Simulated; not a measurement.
Values are calculated unless marked as measured or tabulated.
Rn2+, 84 electrons, occupied as [Xe] 4f13 5d10 6s2 6p5 (not the ground configuration).

Level of theory: scalar-relativistic Kohn-Sham, r2SCAN, spin-polarised, spherical densities, finite nucleus; open shells are filled with parallel spins first (spin-orbit coupling, left out, can overturn this in heavy ions); meta-GGA in the generalised Kohn-Sham scheme; Fermi nuclear charge, rms radius 5.6915 fm (a radial shooting solver on a logarithmic mesh with Libxc functionals).

Energy parts (hartree):
part                       energy
total                 -23540.7922
kinetic                26979.1543
electron-nucleus      -58929.4231
Hartree                 8827.4230
exchange-correlation    -417.9465

Orbitals (lengths in bohr, moments of r in powers of bohr):
orbital  occ.  eigenvalue (hartree)      <r>      <r^2>
1s up       1             -3627.664  0.01504  0.0003154
1s down     1             -3627.662  0.01504  0.0003154
2s up       1             -663.2270  0.06325   0.004752
2s down     1             -663.2258  0.06325   0.004752
2p up       3             -562.7175  0.05800   0.004120
2p down     3             -562.7155  0.05800   0.004120
3s up       1             -164.5368   0.1630    0.03044
3s down     1             -164.4870   0.1630    0.03043
3p up       3             -136.0030   0.1659    0.03194
3p down     3             -135.9514   0.1658    0.03192
3d up       5             -108.5539   0.1506    0.02654
3d down     5             -108.5144   0.1506    0.02652
4s up       1             -40.74996   0.3556     0.1426
4s down     1             -40.67478   0.3557     0.1426
4p up       3             -31.33276   0.3799     0.1638
4p down     3             -31.26122   0.3800     0.1639
4d up       5             -20.93819   0.3962     0.1807
4d down     5             -20.86727   0.3964     0.1809
4f up       7              -9.66379   0.4015     0.1902
4f down     6              -9.58768   0.4020     0.1908
5s up       1              -8.72300   0.7612     0.6477
5s down     1              -8.69796   0.7624     0.6496
5p up       3              -5.91847   0.8563     0.8237
5p down     3              -5.90246   0.8574     0.8255
5d up       5              -2.75675    1.039      1.234
5d down     5              -2.74411    1.038      1.231
6s up       1              -1.63373    1.766      3.488
6s down     1              -1.59774    1.764      3.484
6p up       3              -1.01083    2.152      5.189
6p down     2              -0.97395    2.161      5.244

The highest occupied level is 6p down at -26.503 eV. The electron density at the nucleus is 4.093e+06 e/bohr^3 (large components only). Summed over all electrons, <r^2> = 57.70 bohr^2, which gives a Langevin (diamagnetic) susceptibility term of -45.7 x 10^-6 cm^3/mol.

Timing: the run behind this took 0.26 s (wall time) on one thread (processor not recorded).
